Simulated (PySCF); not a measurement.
**Working with the constants of ThF**

M06 constants of ThF, doublet, about 0.2 electrons in the 5f shell (Mulliken) (basis Th ANO-RCC-VDZP, F ANO-RCC-VDZP; spin-free X2C with a Gaussian nucleus; PySCF 2.14; masses 232.0380 and 18.9984 u):

* ωe: 587.9 cm⁻¹
* ωexe: 2.04 cm⁻¹
* Be: 0.22881 cm⁻¹
* αe: 0.00112 cm⁻¹
* De to Th (6d2 7s2) + F: 6.78 eV

Task: What force constant and bond length do these constants imply?

Result: Reduced mass μred = 17.561 u; k = 5.8918×10⁻⁷·μred·ωe² (u, cm⁻¹, mdyn/Å) = 3.58 mdyn/Å; Re = √(16.8576/(μred·Be)) (u, cm⁻¹, Å) = 2.048 Å.

Task: Estimate the centrifugal constant D from the Kratzer relation and find the Dunham coefficient a1.

Result: D = 4Be³/ωe² = 1.39e-07 cm⁻¹; a1 = −1 − αeωe/(6Be²) = -3.10.

These are scalar-relativistic numbers at best; spin–orbit coupling would shift them, the dissociation energy most. With d or f electrons several states lie close, and the lowest PBE0 determinant need not be the measured ground state.
